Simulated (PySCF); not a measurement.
Intended: HSb (SMILES [SbH]), triplet, geometry from GFN2-xTB, PySCF with SCAN/3-21G (all electrons, no relativity).

Input for PySCF:
```python
from pyscf import gto, scf, dft

mol = gto.Mole()
mol.atom = '''
    Sb   -0.00000000   -0.00000000   -0.03385819
    H     0.00000000    0.00000000    1.72676754
'''
mol.basis = '3-21g'
mol.spin = 3
mol.verbose = 4
mol.build()

mf = dft.UKS(mol)
mf.xc = 'scan'
mf.kernel()
```

The log (banner, timings and long lists left out):

```
Traceback (most recent call last):
  File "input.py", line 11, in <module>
    mol.build()
  File "site-packages/pyscf/gto/mole.py", line 2604, in build
  File "site-packages/pyscf/gto/mole.py", line 2392, in nelec
RuntimeError: Electron number 52 and spin 3 are not consistent
Note mol.spin = 2S = Nalpha - Nbeta, not 2S+1
```

### Question
Find the mistake and give the fix.

### Answer
spin was given the multiplicity 2S+1, but PySCF reads 2S. The program stops before any SCF cycle: `RuntimeError: Electron number 52 and spin 3 are not consistent`. Mend: spin=2.
```diff
 mol.basis = '3-21g'
-mol.spin = 3
+mol.spin = 2
 mol.build()
```
The mended run converges to -6289.15885 Eh.
